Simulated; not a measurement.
Reaction (isomerisation): `[SiH3][C](=S)[GeH3]` → `C1[SiH2][GeH2][S]1`

Calculated with an electronic-structure code (gas phase, PBE0-D4/def2-TZVP geometries, no zero-point term in ΔE). CBS: MP2 limit from def2 TZ/QZ plus the TZ coupled-cluster correction, frozen cores. DFT in def2-TZVPP. B3LYP here is the variant with VWN-RPA as its local correlation; programs differ in this. For Ge outer-core shells are correlated without core-valence functions, which leaves a few kJ/mol of doubt a bond. Scalar relativity is left out up to krypton.

`[SiH3][C](=S)[GeH3]`:

Z-matrix (Å, degrees):
```
Si
C 1 1.889
H 1 1.483 2 108.6
H 1 1.488 2 110.9 3 120.6
H 1 1.484 2 108.2 3 -119.6
S 2 1.619 1 117.5 3 55.1
Ge 2 1.976 1 123.7 3 -125.4
H 7 1.535 2 107.9 1 -117.1
H 7 1.534 2 107.9 1 124.0
H 7 1.539 2 110.8 1 3.3
```

`C1[SiH2][GeH2][S]1`:

Z-matrix (Å, degrees):
```
C
S 1 1.839
Si 1 1.893 2 101.1
H 1 1.091 2 109.4 3 -121.2
H 1 1.091 2 110.1 3 119.7
Ge 2 2.257 1 90.1 3 -21.2
H 3 1.490 1 116.4 2 144.8
H 3 1.486 1 110.9 2 -90.1
H 6 1.538 2 112.5 1 136.6
H 6 1.541 2 112.1 1 -100.6
```

Problem. Is it downhill or uphill in electronic energy at CCSD(T)/CBS, and by how much? (An estimate is asked.)

Solution. The program gave: Downhill: ΔE = -155.8 kJ/mol.

Problem. What do these levels give: ωB97M-V, PBE, r2SCAN, PBE0, B3LYP, MP2/def2-TZVPP, SCS-MP2/def2-TZVPP, CCSD/def2-TZVPP, CCSD(T)/def2-TZVPP, MP2/def2-QZVPP, HF/CBS(def2), MP2/CBS(def2)? (An estimate is asked.)

Solution. The calculation gave: ωB97M-V -164.5, PBE -170.0, r2SCAN -168.8, PBE0 -182.5, B3LYP -149.2, MP2/def2-TZVPP -156.3, SCS-MP2/def2-TZVPP -145.5, CCSD/def2-TZVPP -151.4, CCSD(T)/def2-TZVPP -148.4, MP2/def2-QZVPP -160.1, HF/CBS(def2) -144.9, MP2/CBS(def2) -163.7 kJ/mol.

Largest T1 diagnostic among the species: 0.014.

From PBE to PBE0 (25 % exact exchange), in def2-TZVPP and without D4, ΔE moves by −12.6 kJ/mol.

Wall times of runs on species here (10 atoms): PBE0-D4/def2-TZVPP single point (2 runs), 3.7 to 4 s each; wB97M-V/def2-TZVPP single point (2 runs), 13 to 15 s each; MP2/def2-QZVPP single point (2 runs), 22 to 29 s each; PBE0-D4/def2-TZVP relaxation (2 runs), 23 to 68 s each; CCSD(T)/def2-TZVPP single point (2 runs), 2.4 to 2.8 min each. They ran on 4 threads of Arm Neoverse V1 or Arm Neoverse V2. The hosts were shared, and the program was a development build.
